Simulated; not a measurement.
Reactions of C2H6OZn, SMILES `[CH3][Zn][CH2]O`.

Program: an electronic-structure code. Geometries: PBE0-D4/def2-TZVP. ΔE: electronic, gas phase. CBS: MP2 limit from def2 TZ/QZ plus the TZ coupled-cluster correction, frozen cores. This one scheme is used for every species. Triplets are unrestricted, without spin–orbit coupling. For Br, Ga, Se outer-core shells are correlated without core-valence functions, which leaves a few kJ/mol of doubt a bond. Scalar relativity is left out up to krypton. Each species was taken in one conformer, which may not be the lowest.

Problem. Order these by ΔE at CCSD(T)/CBS, lowest first. (An estimate is asked.)
A. `[CH3][Zn][CH2]O` + `OBO` → `OBOCO` + `[CH3][ZnH]`
B. `[CH3][Zn][CH2]O` + `FC(F)(F)[SeH]` → `[CH3][Zn][Se]C(F)(F)F` + CH₃OH
C. `[CH3][Zn][CH2]O` → `[CH2]` (triplet) + `O[CH2][ZnH]`
D. `[CH3][Zn][CH2]O` + `C=O` → `[CH3][Zn][CH2]C=O` + H₂O
E. `[CH3][Zn][CH2]O` + `C#CO` → `C#C[O][Zn][CH3]` + CH₃OH
F. `[CH3][Zn][CH2]O` + `[CH3][Ga]([NH2])[OH]` → `C[O][Ga]([CH3])[NH2]` + `O[CH2][ZnH]`
G. `[CH3][Zn][CH2]O` + `O[SiH2]CS` → `CSC[SiH2]O` + `O[CH2][ZnH]`
H. `[CH3][Zn][CH2]O` + HBr → `[CH3][Zn][Br]` + CH₃OH

Solution. H (-208.8 kJ/mol), B (-169.8 kJ/mol), D (-142.8 kJ/mol), E (-131.0 kJ/mol), A (+13.9 kJ/mol), G (+36.6 kJ/mol), F (+93.3 kJ/mol), C (+467.7 kJ/mol).

Largest T1 diagnostic: 0.016, for `C#C[O][Zn][CH3]`.

Wall times of runs on species here: PBE0-D4/def2-TZVP vibrational analysis (16 runs), 0.8 s to 3.4 min each. They ran on 2 to 4 threads of various AMD EPYC, Arm Neoverse and Intel Xeon processors (where recorded), plus one NVIDIA H100 GPU for 3 of the runs. Some shared hosts and GPUs; development build.
